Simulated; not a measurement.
The praseodymium ion Pr3+, 56 electrons, occupied as [Kr] 4d10 4f2 5s2 5p4 5d2 (not the ground configuration). Method: scalar-relativistic Kohn-Sham, BLYP, spin-polarised, spherical densities, point nucleus; open shells are filled with parallel spins first (spin-orbit coupling, left out, can overturn this in heavy ions); computed with a radial shooting solver on a logarithmic mesh with Libxc functionals.

Local quantities along the radius. ELF = 1/(1 + alpha^2) is the electron localisation function; alpha = (tau - tau_W)/tau_unif compares the Pauli kinetic energy density with that of the uniform gas (summed over spins). tau is taken from the large components.

```
   r/bohr * ELF (the largest magnitude, 0.999, reaches the edge; | marks zero)
 0.001312 |                                                      *
  0.00175 |                                                      *
 0.002334 |                                                      *
 0.003113 |                                                      *
 0.004152 |                                                      *
 0.005538 |                                                      *
 0.007386 |                                                      *
  0.00993 |                                                     *
  0.01324 |                                                    *
  0.01767 |                                                *
  0.02356 |                                  *
  0.03143 |                   *
  0.04191 |                   *
   0.0559 |                                 *
  0.07456 |                                        *
  0.09945 |                               *
   0.1326 |                 *
   0.1769 |                             *
   0.2359 |                                        *
   0.3147 |                           *
   0.4197 |           *
   0.5598 |                                     *
   0.7467 |                                     *
    1.004 |                *
    1.339 |                       *
    1.786 |                                   *
    2.382 |                       *
    3.177 |     *
    4.237 |*
    5.651 *
```

On this mesh the ELF has minima near r = 0.036, 0.13, 0.42, 1.2 bohr, which separate the shells, and maxima near 0.075 (0.75), 0.24 (0.75), 0.65 (0.75), 1.8 (0.66).

The run behind this took 0.4 s (wall time) on one thread (processor not recorded).
